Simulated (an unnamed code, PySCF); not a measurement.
(E)-1-chloro-1-fluoroprop-1-ene (C3H4ClF), SMILES C(/F)(Cl)=C/C. Atoms are numbered in the order given.

```xyz
9

C      0.2682    -2.3901     0.0000
C      0.7058    -0.9569     0.0000
C     -0.1335     0.0787     0.0000
F     -1.4588    -0.0606     0.0000
Cl     0.3453     1.7436     0.0000
H      0.6576    -2.9202     0.8859
H     -0.8267    -2.4786     0.0000
H      0.6576    -2.9202    -0.8859
H      1.7727    -0.7253     0.0000
```

Geometry: B3LYP-D3(BJ)/def2-SVP.

Two levels are set side by side: PBE-D3(BJ)/def2-SVP (unnamed code) and B3LYP-D3(BJ)/def2-SVP (unnamed code). Each level has its own optimised geometry; the coordinates shown are those of the second. Frequencies come from the Hessian of PySCF at each geometry. Differences are taken from unrounded values.

```json
[
 {"quantity": "mean bond length (Å)", "B3LYP-D3(BJ)": "1.287"},
 {"quantity": "bond C1–C2 (Å)", "B3LYP-D3(BJ)": "1.498"},
 {"quantity": "bond C2–C3 (Å)", "B3LYP-D3(BJ)": "1.333"},
 {"quantity": "bond C3–F4 (Å)", "B3LYP-D3(BJ)": "1.333"},
 {"quantity": "bond C3–Cl5 (Å)", "B3LYP-D3(BJ)": "1.732"},
 {"quantity": "bond C1–H6 (Å)", "B3LYP-D3(BJ)": "1.103"},
 {"quantity": "bond C1–H7 (Å)", "B3LYP-D3(BJ)": "1.098"},
 {"quantity": "bond C1–H8 (Å)", "B3LYP-D3(BJ)": "1.103"},
 {"quantity": "bond C2–H9 (Å)", "B3LYP-D3(BJ)": "1.092"},
 {"quantity": "highest harmonic wavenumber (cm⁻¹)", "B3LYP-D3(BJ)": "3204"},
 {"quantity": "mean harmonic wavenumber (cm⁻¹)", "B3LYP-D3(BJ)": "1319"},
 {"quantity": "zero-point energy (kcal/mol)", "B3LYP-D3(BJ)": "39.60"}
]
```

### Question
What does PBE-D3(BJ) give, and how far is it from B3LYP-D3(BJ)? (An estimate is asked for; the answer gives what the named calculation found.)

### Answer

```tsv
quantity	PBE-D3(BJ)	PBE-D3(BJ) minus B3LYP-D3(BJ)
mean bond length (Å)	1.293	0.006
bond C1–C2 (Å)	1.498	0.000
bond C2–C3 (Å)	1.344	0.011
bond C3–F4 (Å)	1.339	0.006
bond C3–Cl5 (Å)	1.734	0.001
bond C1–H6 (Å)	1.111	0.008
bond C1–H7 (Å)	1.106	0.008
bond C1–H8 (Å)	1.111	0.008
bond C2–H9 (Å)	1.100	0.008
highest harmonic wavenumber (cm⁻¹)	3140	-64
mean harmonic wavenumber (cm⁻¹)	1284	-35
zero-point energy (kcal/mol)	38.54	-1.06
```

Exact exchange shortens and stiffens bonds; PBE has none. Differences between two approximate levels are no errors against the true value.
